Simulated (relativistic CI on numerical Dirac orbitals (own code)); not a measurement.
# Line list: Forbidden lines, Lr V

Calculated at this level of theory: Dirac-Coulomb-Breit CI, KLI orbitals optimised for each configuration, model QED, valence Slater integrals scaled by 0.85, P86 correlation energy added to each configuration (own radial code, finite nucleus).

Configuration list (outside the closed core [Xe] 4f14 5d10 6s2): 5f13.6p6, 5f12.6p6.6d, 5f14.6p5, 5f12.6p6.7s, 5f13.6p5.6d, 5f12.6p6.5g, 5f12.6p6.7p, 5f13.6p5.6f, 5f13.6p5.7s, 5f12.6p6.8s, 5f12.6p6.7d, 5f12.6p6.6f, 5f12.6p6.8d, 5f12.6p6.6g. Double excitations out of closed p, d and f shells are left out; levels of such configurations are missing from the list, as are those of other unlisted configurations, and high levels can miss mixing partners.

```tsv
λ vac (nm)	Lower	Upper	Type	A (s⁻¹)	gf	Branching (%)
83.283	5f13.6p6 2F°_7/2 [1]	5f14.6p5 2P°_3/2 [3]	E2	2.74e+03	1.14e-06	94.5
100.49	5f13.6p6 2F°_5/2 [2]	5f14.6p5 2P°_3/2 [3]	E2	1.59e+02	9.65e-08	5.5
322.12	5f12.6p6.6d 4F_9/2 [4]	5f12.6p6.7s 4H_13/2 [37]	E2	6.80e+00	1.48e-07	n/a
367.69	5f12.6p6.6d 2K_15/2 [5]	5f12.6p6.7s 2H_11/2 [40]	E2	7.13e+00	1.73e-07	n/a
378.94	5f12.6p6.6d 4G_11/2 [6]	5f12.6p6.7s 2H_11/2 [40]	M1	2.36e+00	6.10e-08	n/a
402.51	5f12.6p6.6d 4G_11/2 [6]	5f12.6p6.7s 4H_13/2 [37]	E2	3.08e+00	1.05e-07	n/a
404.20	5f12.6p6.6d 4G_11/2 [6]	5f12.6p6.6d 2I_11/2 [36]	M1	2.38e+01	6.99e-07	26.1
442.28	5f12.6p6.6d 4H_13/2 [9]	5f12.6p6.7s 2H_11/2 [40]	M1	8.45e+00	2.98e-07	n/a
471.91	5f12.6p6.6d 2I_11/2 [11]	5f12.6p6.7s 2H_11/2 [40]	M1	4.47e+00	1.79e-07	n/a
473.43	5f12.6p6.6d 4K_17/2 [12]	5f12.6p6.6d 4K_15/2 [43]	M1	2.10e+02	1.13e-05	89.5
477.07	5f12.6p6.6d 4H_13/2 [9]	5f12.6p6.6d 2I_11/2 [36]	M1	2.58e+01	1.05e-06	28.2
486.41	5f13.6p6 2F°_7/2 [1]	5f13.6p6 2F°_5/2 [2]	M1	1.34e+02	2.84e-06	100.0
489.14	5f12.6p6.6d 2D_3/2 [14]	5f12.6p6.6d 4D_1/2 [51]	M1	6.33e+01	4.54e-07	8.7
489.95	5f12.6p6.6d 2H_9/2 [10]	5f12.6p6.6d 2I_11/2 [36]	M1	4.87e+00	2.11e-07	5.3
495.42	5f12.6p6.6d 4H_13/2 [15]	5f12.6p6.6d 4H_11/2 [52]	M1	1.41e+02	6.21e-06	70.7
505.13	5f12.6p6.6d 2K_15/2 [5]	5f12.6p6.6d 4K_13/2 [27]	M1	1.55e+02	8.31e-06	96.0
506.57	5f12.6p6.6d 2G_9/2 [17]	5f12.6p6.6d 4H_11/2 [52]	M1	1.26e+01	5.79e-07	6.3
511.72	5f12.6p6.6d 2I_11/2 [11]	5f12.6p6.6d 2I_11/2 [36]	M1	3.18e+01	1.50e-06	34.8
512.56	5f12.6p6.6d 2H_11/2 [18]	5f12.6p6.6d 4H_11/2 [52]	M1	2.40e+01	1.14e-06	12.1
516.19	5f12.6p6.6d 4H_13/2 [9]	5f12.6p6.6d 4I_11/2 [34]	M1	1.34e+02	6.42e-06	87.7
523.25	5f12.6p6.6d 2D_3/2 [14]	5f12.6p6.6d 4D_1/2 [47]	M1	5.87e+01	4.82e-07	12.5
526.25	5f12.6p6.6d 2K_15/2 [5]	5f12.6p6.6d 4H_13/2 [26]	M1	1.69e+01	9.82e-07	47.8
539.23	5f12.6p6.6d 4F_9/2 [4]	5f12.6p6.6d 2H_11/2 [18]	M1	3.94e+00	2.06e-07	27.0
549.62	5f12.6p6.6d 4G_11/2 [6]	5f12.6p6.6d 4H_13/2 [26]	M1	1.16e+00	7.37e-08	3.3
557.00	5f12.6p6.6d 2I_11/2 [11]	5f12.6p6.6d 4I_11/2 [34]	M1	1.25e+01	6.96e-07	8.2
599.21	5f12.6p6.6d 4H_13/2 [15]	5f12.6p6.6d 4K_15/2 [43]	M1	7.77e+00	6.70e-07	3.3
627.97	5f12.6p6.6d 4I_15/2 [19]	5f12.6p6.6d 4K_15/2 [43]	M1	7.14e+00	6.75e-07	3.0
693.70	5f12.6p6.6d 4H_13/2 [9]	5f12.6p6.6d 4H_13/2 [26]	M1	8.66e+00	8.75e-07	24.5
725.13	5f12.6p6.6d 2I_11/2 [11]	5f12.6p6.6d 4K_13/2 [27]	M1	4.48e+00	4.94e-07	2.8
732.07	5f12.6p6.6d 4H_13/2 [26]	5f12.6p6.6d 4H_11/2 [52]	M1	5.24e+00	5.05e-07	2.6
755.20	5f12.6p6.6d 2K_15/2 [5]	5f12.6p6.6d 4I_15/2 [19]	M1	5.35e+00	7.31e-07	50.3
769.47	5f12.6p6.6d 2I_11/2 [11]	5f12.6p6.6d 4H_13/2 [26]	M1	8.11e+00	1.01e-06	22.9
801.45	5f12.6p6.6d 2K_15/2 [5]	5f12.6p6.6d 4H_13/2 [15]	M1	6.97e+00	9.40e-07	43.3
810.07	5f12.6p6.6d 4G_11/2 [6]	5f12.6p6.6d 2H_11/2 [18]	M1	5.34e+00	6.31e-07	36.6
856.93	5f12.6p6.6d 4G_11/2 [6]	5f12.6p6.6d 4H_13/2 [15]	M1	5.28e+00	8.14e-07	32.8
936.57	5f12.6p6.6d 4H_13/2 [9]	5f12.6p6.6d 2H_11/2 [21]	M1	5.08e+00	8.02e-07	31.8
983.25	5f12.6p6.6d 4H_9/2 [30]	5f12.6p6.6d 4H_11/2 [52]	M1	4.82e+00	8.38e-07	2.4
987.52	5f12.6p6.6d 2H_9/2 [10]	5f12.6p6.6d 2H_11/2 [21]	M1	3.16e+00	5.54e-07	19.7
1067.4	5f12.6p6.6d 4K_13/2 [27]	5f12.6p6.6d 4K_15/2 [43]	M1	9.60e+00	2.62e-06	4.1
1080.2	5f12.6p6.6d 2I_11/2 [11]	5f12.6p6.6d 2H_11/2 [21]	M1	6.87e+00	1.44e-06	42.9
1155.4	5f12.6p6.6d 4H_13/2 [9]	5f12.6p6.6d 4I_15/2 [19]	M1	5.22e+00	1.67e-06	49.2
1167.4	5f12.6p6.6d 4H_13/2 [9]	5f12.6p6.6d 2H_11/2 [18]	M1	3.01e+00	7.37e-07	20.6
1243.3	5f12.6p6.6d 2K_15/2 [5]	5f12.6p6.6d 4K_17/2 [12]	M1	6.54e+00	2.73e-06	100.0
1247.7	5f12.6p6.6d 2H_9/2 [10]	5f12.6p6.6d 2H_11/2 [18]	M1	2.26e+00	6.33e-07	15.5
1267.3	5f12.6p6.6d 4H_13/2 [9]	5f12.6p6.6d 4H_13/2 [15]	M1	2.40e+00	8.08e-07	14.9
```

Terms are leading LS components. Brackets give the number of a level in order of energy, since labels repeat. The list gives strong lines, with weight on those to low levels, among the lowest 200 of 1178 levels, so that lines to higher ones, which can be the strongest, are missing. Levels whose partners in the same complex of configurations lie outside the list can be far off, and so can their lines. Rates are taken at the computed energies, electric ones in the length gauge.

At this charge configurations can still be misplaced by up to about 7 % of their energy. Levels and lines within the n = 5 or 6 shells can be off by up to 10 % or somewhat more, and those that change n by about 2 %, since core polarisation is missing. Levels that differ in their count of f electrons can be misplaced by several ten thousand cm⁻¹, since the correlation energy of f electrons is missing or only estimated; rates across such gaps can be off by orders of magnitude.

LS names give the leading component of a level, which can be under half, so a name can repeat, a term be missing and a line seem to break the LS rules.

The calculation behind this took 3.6 s on one thread of Arm Neoverse N1. The host was shared with other jobs.
